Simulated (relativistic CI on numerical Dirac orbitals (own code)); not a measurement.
# What each ingredient does to the levels of Og CXII

Base calculation: Dirac-Coulomb-Breit CI, orbitals from a KLI potential per configuration, a model potential for QED, unscaled Slater integrals.

CI space (outside the closed core 1s2): 2s2.2p3, 2s.2p4, 2p5, 2s2.2p2.3s, 2s2.2p2.3p, 2s2.2p2.3d, 2p4.3s, 2s.2p3.3s, 2s2.2p2.4s, 2p4.3p, 2s2.2p.3s2, 2s2.2p2.4p, 2p4.3d, 2s.2p3.3p, 2s2.2p2.4d, 2s2.2p2.4f, 2s2.2p.3s.3p, 2s.2p3.3d, 2s2.2p.3s.3d, 2s2.2p2.5s, 2s2.2p2.5p, 2s2.2p.3p2, 2s2.2p2.5d, 2s2.2p2.5f, 2s2.2p2.5g, 2s2.2p.3p.3d, 2s2.2p.3d2, 2s.2p2.3s2, 2s.2p3.4s, 2s.2p2.3s.3p, 2s.2p3.4p, 2s.2p3.4d, 2s.2p2.3s.3d, 2s.2p3.4f, 2s.2p2.3p2, 2s.2p2.3p.3d. Levels of other configurations are missing.

The lowest level and the first level of each name with at least 55 % of one term (blank where a level has no safe partner in the second run):

```csv
Level,Base (eV),Shift (eV)
2s2.2p3 2P°_3/2,0.0,0.0
2s2.2p3 4S°_3/2,15156.8,+19.2
2s2.2p3 2D°_5/2,15163.0,+19.2
2s2.2p3 2P°_1/2,15292.2,+19.4
2s.2p4 4P_5/2,15692.0,+93.9
2s.2p4 2S_1/2,15916.3,+94.1
2s.2p4 4P_3/2,30969.8,+113.6
2s.2p4 2D_5/2,30996.7,+113.5
2s.2p4 2D_3/2,31169.1,+113.7
2s.2p4 2P_1/2,31175.0,+113.7
2p5 2P°_3/2,31784.9,+187.1
2s2.2p2.3s 4P_3/2,35674.6,+16.7
2s2.2p2.3s 2D_5/2,35678.9,+16.5
2s2.2p2.3s 2P_1/2,35694.3,+16.4
```

At this charge energies of transitions that change n are usually good to better than 1 %, and those within a shell (Δn = 0) to a few per cent.

(1) One thing was changed in a second run, which moved the levels as shown. Which?
A. configuration mixing switched off
B. QED terms removed
C. Breit term removed

Results:

(1) B. QED terms removed. QED shifts follow the density of s (and p1/2) electrons at the nucleus, so configurations move by their count of such electrons; where none moves, the smaller shifts of p3/2 electrons and of j = l + 1/2 against j = l − 1/2 set the pattern.

LS names give the leading component of a level, which can be under half, so a name can repeat, a term be missing and a line seem to break the LS rules.

Of two timed runs behind this, the shorter took 1.2 s of wall time and the longer 3.1 s, on one thread (processor not recorded).
